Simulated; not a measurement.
Relaxation of CH₄Cl₂Sn (8 atoms, charge 0, multiplicity 1), to a largest force component of 0.03 eV/Å in at most 50 steps.

The calculation used RKS revPBE/def2-SVP.

```xyz
8
Properties=species:S:1:pos:R:3:forces:R:3
Sn 0.209 0.081 -0.925 -0.04 0.00 0.02
Cl 1.919 -0.302 2.227 0.22 0.45 -0.83
H 2.313 0.332 1.115 -0.23 -0.43 0.80
Cl -1.596 1.706 -0.693 0.03 -0.03 0.01
C -1.108 -1.719 -0.855 0.05 -0.02 0.01
H -1.478 -1.842 0.185 -0.01 0.00 -0.01
H -1.986 -1.581 -1.518 -0.01 0.00 -0.01
H -0.551 -2.634 -1.147 -0.02 0.03 0.00
```

Question: Where does it end, and by what steps?

Answer: The run converged. After 28 steps the energy has fallen by 0.295 eV; H3 moved furthest, 1.42 Å.

| step | energy less start (eV) | largest force component (eV/Å) | accepted |
| --- | --- | --- | --- |
| 0 | 0.0000 | 0.832 | yes |
| 1 | 0.0093 | 1.083 | no |
| 2 | -0.0117 | 0.707 | yes |
| 3 | -0.0335 | 0.343 | yes |
| 4 | -0.0552 | 0.160 | yes |
| 5 | -0.0680 | 0.116 | yes |
| 6 | -0.0827 | 0.042 | yes |
| 7 | -0.0831 | 0.073 | yes |
| 8 | -0.0867 | 0.119 | yes |
| 9 | -0.0750 | 0.730 | no |
| 10 | -0.0929 | 0.052 | yes |
| 11 | -0.0968 | 0.175 | yes |
| 12 | -0.0994 | 0.078 | yes |
| 13 | -0.0996 | 0.304 | yes |
| 14 | -0.0999 | 0.367 | yes |
| 15 | -0.1129 | 0.085 | yes |
| 16 | -0.1190 | 0.530 | yes |
| 17 | -0.1108 | 1.239 | no |
| 18 | -0.1329 | 0.285 | yes |
| 19 | -0.1452 | 0.193 | yes |
| 20 | -0.1624 | 0.363 | yes |
| 21 | -0.1839 | 0.721 | yes |
| 22 | -0.2254 | 0.471 | yes |
| 23 | -0.2673 | 0.151 | yes |
| 24 | -0.2810 | 0.297 | yes |
| 25 | -0.2734 | 0.390 | no |
| 26 | -0.2934 | 0.066 | yes |
| 27 | -0.2942 | 0.056 | yes |
| 28 | -0.2952 | 0.030 | yes |

```xyz
8
Properties=species:S:1:pos:R:3
Sn 0.394 -0.113 -1.399
Cl 1.853 -0.406 1.161
H 0.915 0.574 1.188
Cl -0.541 1.631 0.208
C -1.036 -1.707 -0.762
H -1.373 -1.554 0.282
H -1.925 -1.677 -1.430
H -0.566 -2.708 -0.860
```

Time of the run: 46 s on 2 threads of Arm Neoverse V2, with other jobs on the host, peak memory 0.15 GiB.
